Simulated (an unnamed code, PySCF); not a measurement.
CH3F2GaO. Atoms are numbered in the order given.

```xyz
8

Ga     0.1828     0.2317     0.2219
F      1.5563     1.2336     0.5526
F     -1.0769     0.1421     1.4214
O      0.0573    -0.6728    -1.2776
C     -1.0604    -1.4988    -1.5709
H     -1.5516    -1.1384    -2.4905
H     -0.7149    -2.5313    -1.7478
H     -1.8111    -1.5180    -0.7613
```
Charge 0, spin multiplicity 1.

The structure is a stationary point at r2SCAN-D4/def2-SVP. The structure was generated by enumeration; whether it is a known compound was not checked. Other conformers were not sampled.

Vertical ionisation energy (IE) and electron affinity (EA) in eV. Rows of orbital energies are one-electron estimates. Where ΔSCF, EOM or ADC give a negative EA the extra electron is unbound and the value depends on the basis.

| level | IE | EA |
|---|---|---|
| −ε(HOMO), −ε(LUMO), ωB97X/def2-TZVP (PySCF) | 11.21 | -0.37 |
| −ε(HOMO), −ε(LUMO), PBE/def2-TZVP (PySCF) | 7.15 | 2.72 |
| ΔSCF, PBE0/def2-SVPD (unnamed code), final states of multiplicity 2 and 2 | 11.22 | 0.25 |
| ΔSCF, PBE/def2-SVPD (unnamed code), final states of multiplicity 2 and 2 | 10.97 | 0.39 |

Task: What vertical singlet–triplet gap does ΔSCF give with PBE0/def2-SVPD (unnamed code) and with PBE/def2-SVPD (unnamed code)? (Estimate from the structure and the level; the computed values follow.)

Result: 5.35 and 5.01 eV (triplet above singlet where positive).
